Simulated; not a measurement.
The numbers below are computed, except where a source is named.
The nobelium ion No67+, configuration [Ar] 3d10 4s2 4p5. Code: a radial shooting solver on a logarithmic mesh with Libxc functionals. Model: scalar-relativistic Kohn-Sham, r2SCAN, spin-polarised, spherical densities, finite nucleus; open shells are filled with parallel spins first (spin-orbit coupling, left out, can overturn this in heavy ions); meta-GGA in the generalised Kohn-Sham scheme; Fermi nuclear charge, rms radius 5.9 fm (estimated from 0.836 A^(1/3) + 0.57 fm).

Unscreened Slater integrals over Kohn-Sham orbitals (hartree). They are taken over the spin-up orbitals.

| integral | value |
|---|---|
| F0(4p,4p) | 3.4107 |
| F2(4p,4p) | 1.7597 |
| F0(4p,4s) | 3.5054 |
| G1(4p,4s) | 2.3162 |
| F0(4p,3d) | 4.3004 |
| F2(4p,3d) | 1.2813 |
| G1(4p,3d) | 0.41243 |
| G3(4p,3d) | 0.42222 |
| F0(4s,4s) | 3.6147 |
| F0(4s,3d) | 4.4869 |
| G2(4s,3d) | 0.46079 |
| F0(3d,3d) | 7.6310 |
| F2(3d,3d) | 3.9189 |
| F4(3d,3d) | 2.5290 |

Derived for the open shells (J is the average intra-shell exchange parameter used in DFT+U). 4p: J = F2/5 = 0.3519 hartree.

The run behind this took 0.18 s (wall time) on one thread (processor not recorded).
